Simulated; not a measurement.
Problem. Coulomb parameter of the 4d shell of the technetium ion Tc+ in the model configuration [Kr] 4d3 5s1 5p2, as a second difference U = [E(n + 0.5) + E(n - 0.5) - 2 E(n)] / (0.5)^2 with all orbitals relaxed. "Bare": the charge of the atom changes with n. "Screened": the 5p shell takes up the change at fixed total charge, which measures U(4d,4d) + U(5p,5p) - 2 U(4d,5p). All-electron calculation, scalar-relativistic Kohn-Sham, PBE, spin-unpolarised, spherical densities, finite nucleus; Fermi nuclear charge, rms radius 4.4112 fm. Program: a radial shooting solver on a logarithmic mesh with Libxc functionals. Estimate both.

Solution. U(bare) = 11.462 eV, U(screened by 5p) = 2.804 eV, against the Slater integral F0(4d,4d) = 16.308 eV with frozen orbitals.

Run times: 5 timed runs behind this took 0.15 s of wall time each, on one thread (processor not recorded).
